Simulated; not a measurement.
Values are calculated unless marked as measured or tabulated.
Species: Th13+. Configuration: [Xe] 4f14 5d8 6p1 (not the ground configuration). Level of theory: scalar-relativistic Kohn-Sham, BLYP, spin-polarised, spherical densities, point nucleus; open shells are filled with parallel spins first (spin-orbit coupling, left out, can overturn this in heavy ions) (a radial shooting solver on a logarithmic mesh with Libxc functionals). Some entries of the table are withheld. Estimate them.

orbital,occ.,eigenvalue (Ry),<1/r> (bohr^-1),<r> (bohr)
1s up,1,-8105.998,118.3,0.01408
1s down,1,-8105.992,118.3,0.01408
2s up,1,-1515.868,27.85,0.05917
2s down,1,-1515.834,27.85,0.05917
2p up,3,-1270.461,23.49,0.05486
2p down,3,-1270.430,23.49,0.05486
3s up,1,-391.4687,10.28,0.1526
3s down,1,-391.4520,10.28,0.1526
3p up,3,-322.9861,9.046,0.1565
3p down,3,-322.9677,9.046,0.1565
3d up,5,-261.7601,8.415,0.1422
3d down,5,-261.7332,8.415,0.1422
4s up,1,-109.8260,4.479,0.3314
4s down,1,-109.7912,4.478,0.3314
4p up,3,-87.42301,3.958,0.3561
4p down,3,-87.38997,3.958,0.3561
4d up,5,-64.26180,3.577,0.3700
4d down,5,-64.22356,3.577,0.3699
4f up,7,-39.46930,3.231,0.3686
4f down,7,-39.42735,3.233,0.3683
5s up,1,(1),2.024,0.6886
5s down,1,(2),2.028,0.6877
5p up,3,-28.64905,(3),0.7674
5p down,3,-28.47152,(4),0.7665
5d up,5,-20.99062,(5),0.8783
5d down,3,-20.79996,(6),0.8776
6p up,1,-13.61348,0.8999,1.481
6p down,0,-13.46737,0.8937,1.489

Answer. 
(1) 5s up eigenvalue (Ry): -35.64912
(2) 5s down eigenvalue (Ry): -35.49268
(3) 5p up <1/r> (bohr^-1): 1.767
(4) 5p down <1/r> (bohr^-1): 1.770
(5) 5d up <1/r> (bohr^-1): 1.503
(6) 5d down <1/r> (bohr^-1): 1.504

Time and hardware: the calculation behind this took 0.41 s on one thread (processor not recorded).
